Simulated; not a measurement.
`C[B]([GeH3])[AlH][F]` + `[SiH3]S` → `[F][AlH][S][SiH3]` + `C[BH][GeH3]` at 700 K and 1 bar (cleavage of the Al–B bond).

Calculated with an electronic-structure code (gas phase, PBE0-D4/def2-TZVP geometries, no zero-point term in ΔE). CCSD(T)/CBS is the MP2 limit (def2-TZVPP, def2-QZVPP) plus CCSD(T) − MP2 in def2-TZVPP, frozen cores. For Ge outer-core shells are correlated without core-valence functions, which leaves a few kJ/mol of doubt a bond. Scalar relativity is left out up to krypton. Each species was taken in one conformer, which may not be the lowest.

| species | CCSD(T)/CBS energy (Eh) | H − E (kJ/mol) | S (J/(mol·K)) |
| --- | --- | --- | --- |
| `C[B]([GeH3])[AlH][F]` | -2485.01821 | 287.7 | 561.5 |
| `[SiH3]S` | -689.27336 | 135.5 | 340.5 |
| `[F][AlH][S][SiH3]` | -1031.20495 | 168.7 | 462.4 |
| `C[BH][GeH3]` | -2143.14307 | 256.5 | 432.8 |

H − E and S are ideal-gas, rigid-rotor, harmonic terms from PBE0-D4/def2-TZVP, for one conformer and one mirror image of each species. 1 Eh = 2625.50 kJ/mol, R = 8.31446 J/(mol·K).

Question: By hand: ΔE, ΔH, ΔS and ΔG.

Answer: ΔE = (-1031.20495) + (-2143.14307) − (-2485.01821) − (-689.27336) = -0.05645 Eh = -148.2 kJ/mol. Δ(H − E) = 168.7 + 256.5 − 287.7 − 135.5 = 2.0, so ΔH = -146.2 kJ/mol. ΔS = 462.4 + 432.8 − 561.5 − 340.5 = -6.8 J/(mol·K). ΔG = -146.2 − 700 × (-6.8)/1000 = -141.4 kJ/mol.

Question: By hand: the equilibrium constant, and the temperature at which ΔG would vanish if ΔH and ΔS stayed fixed.

Answer: log₁₀ K = −ΔG/(RT ln 10) = 10.6. ΔG = 0 at ΔH/ΔS = 21500 K, far beyond where these terms or the molecules hold.

The number of gas molecules stays the same, so ΔS is small and ΔH decides. A doubt of 5 kJ/mol in ΔE shifts log₁₀ K by 0.4 here. Other conformers and mirror images would add mixing entropy, several J/(mol·K) or more a flexible species. Modes under 60 cm⁻¹, often nearly free rotors, make the harmonic entropy too high. These are equilibria of isolated gas molecules and say nothing of rates. Largest T1 diagnostic: 0.013 (customary marks: 0.02 for closed shells, 0.045 for open ones).

Wall-clock times of runs on species here (6 to 12 atoms): PBE0-D4/def2-TZVPP single point (4 runs), 2.4 to 6 s each; MP2/def2-QZVPP single point (4 runs), 5.5 to 63 s each; PBE0-D4/def2-TZVP relaxation (4 runs), 7.5 to 99 s each; CCSD(T)/def2-TZVPP single point (4 runs), 8 s to 6.9 min each; PBE0-D4/def2-TZVP vibrational analysis (4 runs), 28 s to 4.2 min each. They ran on 2 to 4 threads of Arm Neoverse V1 (where recorded). Some hosts were shared with other jobs. The program was a development build.
